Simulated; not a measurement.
Consider the formal exchange of groups at the Si–Si bond: `[SiH3]B1C[SiH]1[SiH3]` + `C=C(N)N` → `NC(N)=C[SiH3]` + `[SiH3]B1C[SiH2]1`.

Isolated molecules relaxed with PBE0-D4/def2-TZVP; ΔE leaves out vibrations. CCSD(T)/CBS adds triple-zeta CCSD(T) − MP2 to the extrapolated MP2 energy (def2 sets, frozen cores). Functionals use def2-TZVPP. B3LYP here is the variant with VWN-RPA as its local correlation; programs differ in this. Each species was taken in one conformer, which may not be the lowest.

| level | ΔE (kcal/mol) |
| --- | --- |
| r2SCAN | -0.3 |
| B3LYP | -0.6 |
| MP2/def2-TZVPP | -1.9 |
| HF/def2-QZVPP | -2.0 |

What does CCSD(T)/CBS give? (Best estimate.)

Computed: -0.4 kcal/mol. The listed levels differ from it by 0.1, -0.2, -1.5, -1.6 kcal/mol.

Largest T1 diagnostic among the species: 0.015.

CCSD(T)/CBS has its own doubt, a few kJ/mol and more with outer-core shells, so smaller differences from it don't rank the levels.

Wall-clock times of runs on species here: CCSD(T)/def2-TZVPP single point (4 runs), 31 s to 13 min each. They ran on 2 to 4 threads of various Arm Neoverse and Intel Xeon processors. Shared hosts; development build.
